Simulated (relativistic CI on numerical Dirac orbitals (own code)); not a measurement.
# Energy levels of Ds VI

Method of calculation: Dirac-Coulomb-Breit CI, orbitals from a KLI potential per configuration, a model potential for QED, valence Slater integrals scaled by 0.85, P86 correlation energy added to each configuration (own radial code, finite nucleus).

Configurations in the expansion (outside the closed core [Xe] 4f14 5d10 5f14): 6s²6p⁶6d⁵, 6s²6p⁶6d⁴7s, 6s²6p⁶6d⁴7p, 6s²6p⁶6d⁴6f, 6s²6p⁶6d³7s7p, 6s²6p⁶6d⁴6g, 6s²6p⁶6d⁴8s, 6s²6p⁶6d⁴7d, 6s²6p⁵6d⁶, 6s²6p⁶6d⁴8p, 6s²6p⁶6d³6f7s, 6s²6p⁶6d⁴7f, 6s²6p⁶6d⁴9s, 6s²6p⁶6d⁴8d, 6s²6p⁶6d⁴5g, 6s²6p⁶6d⁴9p, 6s²6p⁶6d³5g6f, 6s6p⁶6d⁶, 6s²6p⁶6d³7s², 6s²6p⁶6d²7s²7p, 6s²6p⁶6d²6f7s², 6s²6p⁶6d²6g7s², 6s²6p⁶6d²7s²8s, 6s²6p⁶6d²7s²7d, 6s²6p⁶6d³7p², 6s²6p⁶6d²7s7p², 6s²6p⁶6d²7p³, 6s²6p⁶6d²6f7p², 6s²6p⁶6d²6g7p², 6s²6p⁶6d²7p²8s, 6s²6p⁶6d²7p²7d. Double excitations out of closed p, d and f shells are left out; levels of such configurations are missing from the list, as are those of other unlisted configurations, and high levels can miss mixing partners.

The lowest level is 6s²6p⁶6d⁵ ⁶S5/2, with 34 % of that term; Hund's rules for 6s²6p⁶6d⁵ give ⁶S with J = 5/2, in agreement.

```csv
No.,Configuration,Term,J,E (eV),%,Next component (%),Landé g,jj configuration (%)
1,6s²6p⁶6d⁵,⁶S,5/2,0.0000,34,31 ⁴P,1.563,6d5/2 (73)
2,6s²6p⁶6d⁵,⁶S,5/2,1.9057,33,26 ²F,1.239,6d3/2^3 6d5/2^2 (65)
3,6s²6p⁶6d⁵,⁴D,3/2,3.0355,41,34 ⁴P,1.290,6d3/2^3 6d5/2^2 (88)
4,6s²6p⁶6d⁵,⁴P,1/2,3.0689,28,24 6s²6p⁶6d⁴7s ⁴P,2.213,6d3/2^4 7s (44)
5,6s²6p⁶6d⁵,⁴G,7/2,3.1074,39,22 ⁴D,1.158,6d3/2^3 6d5/2^2 (95)
6,6s²6p⁶6d⁵,⁴G,11/2,3.4707,48,34 ²H,1.150,6d3/2^3 6d5/2^2 (93)
7,6s²6p⁶6d⁵,⁴D,5/2,3.6415,40,15 ²D,1.178,6d3/2^3 6d5/2^2 (73)
8,6s²6p⁶6d⁵,⁴G,9/2,3.7180,47,19 ⁴F,1.155,6d3/2^3 6d5/2^2 (86)
9,6s²6p⁶6d⁵,²F,7/2,4.3910,30,23 ²G,1.111,6d3/2^3 6d5/2^2 (82)
10,6s²6p⁶6d⁴7s,⁶D,1/2,4.5289,33,22 6s²6p⁶6d⁵ ⁴D,2.174,6d3/2^4 7s (31)
11,6s²6p⁶6d⁵,²D,5/2,4.8155,34,21 ⁴G,1.237,6d3/2^2 6d5/2^3 (67)
12,6s²6p⁶6d⁵,²D,3/2,5.0425,53,19 ⁴D,0.853,6d3/2^3 6d5/2^2 (55)
13,6s²6p⁶6d⁴7s,⁶D,3/2,5.4533,55,21 ⁴P,1.620,6d3/2^3 6d5/2 7s (69)
14,6s²6p⁶6d⁵,⁴D,7/2,5.4750,44,28 ⁴G,1.212,6d3/2^2 6d5/2^3 (84)
15,6s²6p⁶6d⁵,⁴D,1/2,5.6795,51,22 ⁴P,0.906,6d3/2^2 6d5/2^3 (76)
16,6s²6p⁶6d⁵,⁴G,9/2,5.7783,41,35 ²G,1.163,6d3/2^2 6d5/2^3 (76)
17,6s²6p⁶6d⁵,²I,11/2,5.8502,55,39 ⁴G,1.069,6d3/2^2 6d5/2^3 (93)
18,6s²6p⁶6d⁵,²F,5/2,6.1405,40,16 ⁴G,1.008,6d3/2^2 6d5/2^3 (73)
19,6s²6p⁶6d⁵,⁴P,3/2,6.1940,39,30 ⁴F,1.279,6d3/2^2 6d5/2^3 (70)
20,6s²6p⁶6d⁵,²I,13/2,6.4870,100,,1.077,6d3/2^2 6d5/2^3 (100)
21,6s²6p⁶6d⁴7s,⁶D,5/2,6.4978,57,11 6s²6p⁶6d⁵ ⁴F,1.452,6d3/2^3 6d5/2 7s (45)
22,6s²6p⁶6d⁵,²G,7/2,6.7219,34,32 ²F,1.087,6d3/2^2 6d5/2^3 (67)
23,6s²6p⁶6d⁵,²H,9/2,6.9846,42,33 ⁴F,1.148,6d3/2^2 6d5/2^3 (80)
24,6s²6p⁶6d⁴7s,²P,1/2,7.0872,22,18 6s²6p⁶6d⁵ ²S,1.565,6d3/2^2 6d5/2^3 (36)
25,6s²6p⁶6d⁵,⁴F,5/2,7.1049,52,14 ²D,1.119,6d3/2^2 6d5/2^3 (76)
26,6s²6p⁶6d⁴7s,⁶D,7/2,7.2106,48,16 ⁴F,1.349,6d3/2^3 6d5/2 7s (45)
27,6s²6p⁶6d⁴7s,⁶D,9/2,7.4307,25,21 ⁴F,1.262,6d3/2^3 6d5/2 7s (53)
28,6s²6p⁶6d⁵,²D,3/2,7.4372,70,6 6s²6p⁶6d⁴7s ²D,0.836,6d3/2^2 6d5/2^3 (44)
29,6s²6p⁶6d⁵,²G,7/2,7.4840,34,24 ²F,1.006,6d3/2^2 6d5/2^3 (68)
30,6s²6p⁶6d⁵,²S,1/2,8.0974,30,13 6s²6p⁶6d⁴7s ⁶D,1.653,6d3/2^2 6d5/2^3 (23)
```

Energies count from the lowest computed level. Filled j subshells are mostly left out of the jj labels.

The mean weight of the leading LS term, summed over parents, in these 30 levels is 43 %, and that of the leading jj configuration (from the same eigenvectors) 68 %, so jj coupling describes them better and the LS labels are nominal.

At this charge configurations can still be misplaced by up to about 7 % of their energy. Levels and lines within the n = 5 or 6 shells can be off by up to 10 % or somewhat more, and those that change n by about 2 %, since core polarisation is missing.

LS names give the leading component of a level, which can be under half, so a name can repeat, a term be missing and a line seem to break the LS rules.

The calculation behind this needed 16 s of wall time on one thread of AMD EPYC 7B13 (Zen 3). The host was shared with other jobs, which can slow a run.
